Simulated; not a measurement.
Isoelectronic series with 17 electrons, each ion in its NIST ground configuration. Method: scalar-relativistic Kohn-Sham, PBEsol, spin-polarised, spherical densities, finite nucleus; open shells are filled with parallel spins first (spin-orbit coupling, left out, can overturn this in heavy ions); Fermi nuclear charge, rms radius of each element as measured or else 0.836 A^(1/3) + 0.57 fm; computed with a radial shooting solver on a logarithmic mesh with Libxc functionals. Total energies (hartree) and mean radii <r> (bohr):

ion,configuration,E (hartree),3p down,3p up,3s down,3s up
Cl,[Ne] 3s2 3p5,-460.74821,1.858,1.831,1.540,1.534
Ti5+,[Ne] 3s2 3p5,-845.60745,0.9966,0.9932,0.9560,0.9539
Co10+,[Ne] 3s2 3p5,-1353.66509,0.7004,0.6991,0.6965,0.6955
Ge15+,[Ne] 3s2 3p5,-1986.54974,0.5423,0.5415,0.5483,0.5476
Rb20+,[Ne] 3s2 3p5,-2746.58365,0.4427,0.4422,0.4516,0.4512
Mo25+,[Ne] 3s2 3p5,-3636.67116,0.3739,0.3735,0.3833,0.3830
Ag30+,[Ne] 3s2 3p5,-4660.33318,0.3233,0.3231,0.3323,0.3320
Te35+,[Ne] 3s2 3p5,-5821.75917,0.2845,0.2843,0.2926,0.2924
La40+,[Ne] 3s2 3p5,-7125.9213,0.2538,0.2536,0.2608,0.2606
Sm45+,[Ne] 3s2 3p5,-8578.6396,0.2288,0.2286,0.2346,0.2345
Ho50+,[Ne] 3s2 3p5,-10186.8410,0.2080,0.2079,0.2127,0.2126
Hf55+,[Ne] 3s2 3p5,-11958.6271,0.1904,0.1904,0.1939,0.1939
Ir60+,[Ne] 3s2 3p5,-13903.7232,0.1754,0.1753,0.1777,0.1776
Pb65+,[Ne] 3s2 3p5,-16033.5466,0.1624,0.1623,0.1634,0.1634
Fr70+,[Ne] 3s2 3p5,-18361.6826,0.1509,0.1509,0.1508,0.1507
U75+,[Ne] 3s2 3p5,-20904.9718,0.1408,0.1408,0.1394,0.1394
Bk80+,[Ne] 3s2 3p5,-23685.1223,0.1318,0.1317,0.1291,0.1291
No85+,[Ne] 3s2 3p5,-26726.1300,0.1236,0.1236,0.1196,0.1196
Bh90+,[Ne] 3s2 3p5,-30060.7672,0.1163,0.1163,0.1109,0.1109

Cost: 19 timed runs behind this took 0.09 to 0.11 s of wall time each (median 0.09 s), on one thread (processor not recorded).
